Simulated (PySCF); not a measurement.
Isomers of C4H11BO2, from PySCF 2.14.0, PBE0-D3(BJ)/def2-SVP geometry optimisation, gas phase. One conformer each, no zero-point energy, no frequencies.

Task: Which isomer lies lower at this level?
A. `[CH3:1][O:2][BH:3][O:4][CH:5]([CH3:6])[CH3:7]` with C1–O2–B3–O4 -179°, O2–B3–O4–C5 0°, B3–O4–C5–C6 63°: A = 4284, B = 1578, C = 1553 MHz, dipole 1.56 D
B. `[CH3:1][B:2]([OH:3])[O:4][CH:5]([CH3:6])[CH3:7]` with C1–B2–O3–H 1°, C1–B2–O4–C5 -179°, B2–O4–C5–C6 152°: A = 4453, B = 1572, C = 1367 MHz, dipole 1.32 D

Result: B. That is `CB(O)OC(C)C`, 23.7 kcal/mol below the other.

```csv
SMILES,mapped SMILES,E (Eh),relative (kcal/mol),relative (kJ/mol),dipole (D)
CB(O)OC(C)C,[CH3:1][B:2]([OH:3])[O:4][CH:5]([CH3:6])[CH3:7],-333.84335,0.0,0.0,1.32
COBOC(C)C,[CH3:1][O:2][BH:3][O:4][CH:5]([CH3:6])[CH3:7],-333.80556,23.7,99.2,1.56
```

As drawn, the lower has an O–H bond, which the higher lacks.

Timing: of two timed runs behind this (PBE0-D3(BJ)/def2-SVP geometry optimisation; inputs of 18 atoms), the shorter took 64 s of wall time and the longer 2.2 min, on one thread of Arm Neoverse N1 or Arm Neoverse V1. The hosts were shared, so the times are rough.
